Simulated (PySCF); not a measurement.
Structure revision by computed shifts

A compound C$_{5}$H$_{7}$NOSi gives the data below (simulated from a calculation) and was assigned the structure `[SiH3]Oc1ccccn1`.

¹³C{¹H} NMR (computed): δ 156.7 (CH), 150.9 (CH), 125.9 (CH), 122.5 (C), 102.8 (CH2).

¹H NMR (300 MHz, computed): δ 6.92 (m, 1H), 6.66 (m, 1H), 6.43 (d, 1H), 5.27 (d, 2H), 5.01 (m, 1H), 4.69 (m, 1H).

PySCF 2.14.0 with density-fitted response routines calculation with GIAO PBE0/pcSseg-1 shieldings and GFN2-xTB structure; fast rotation and ring inversion assumed for equivalent nuclei, one computed conformer, non-relativistic, gas phase.

References, each an isolated molecule treated in the same way: TMS for ¹H (σ = 31.72 ppm), ¹³C (σ = 186.93 ppm).

(1) Compare with the shifts computed for the proposed structure, pairing carbons in order of shift.

(2) Which isomer fits?

Results:

(1) Structure with atom numbers: `[SiH3:1][O:2][c:3]1[cH:4][cH:5][cH:6][cH:7][n:8]1` (H(Xn): hydrogen on atom n).

```json
{"atom": "C3", "computed for proposal": "168.9", "given list": "156.7", "difference": "+12.2"}
{"atom": "C7", "computed for proposal": "154.0", "given list": "150.9", "difference": "+3.1"}
{"atom": "C5", "computed for proposal": "145.5", "given list": "125.9", "difference": "+19.6"}
{"atom": "C6", "computed for proposal": "121.2", "given list": "122.5", "difference": "-1.3"}
{"atom": "C4", "computed for proposal": "116.8", "given list": "102.8", "difference": "+14.0"}
```

The rms difference is 12.2 ppm and the largest +19.6 ppm at C5 (aromatic CH). The carbon types in order of shift don't match either: C, CH, CH, CH, CH for the proposal against CH, CH, CH, C, CH2 in the data. The proposal doesn't fit.

(2) SMILES C=CO[SiH2]/C=C/C#N.

Carbon types of the structure: 1 × C, 3 × CH, 1 × CH2, leaving 2 H on heteroatoms. δC 156.7, 125.9: alkene CH; as expected for a trigonal carbon in a double bond. δC 150.9: alkene carbon bearing oxygen; an sp2 carbon further deshielded by the attached heteroatom. δC 122.5: nitrile carbon; typical of a nitrile. δC 102.8: β carbon of an enol-ether or enamine type C=C; the O or N lone pair pushes π density onto this β carbon and shields it.

Other isomers checked: [SiH3]Oc1cccnc1 (rms 14.4 ppm); O=CNC1=C[SiH2]C=C1 (rms 14.7 ppm).

The data come from this structure; uniqueness wasn't tested.

Shifts are as computed. Against solution values, carbons near 30 ppm lie about +3 ppm off and those near 130 ppm about +5 ppm. Of 1211 compounds with measured shifts, 218 miss one by over three times the rms of a fit or turn the order of signals round; such compounds aren't used in these exercises. Multiplicities follow the n + 1 count of equivalent neighbours, as no J values were calculated; m marks all less simple cases, F and P coupling included.

Time and hardware: 4 timed runs behind this (PBE0/pcSseg-1 NMR shielding; inputs of 15 atoms) took 21 to 86 s of wall time each, on one thread of various AMD EPYC and Arm Neoverse processors (where recorded). Some hosts were shared, so the times are rough.
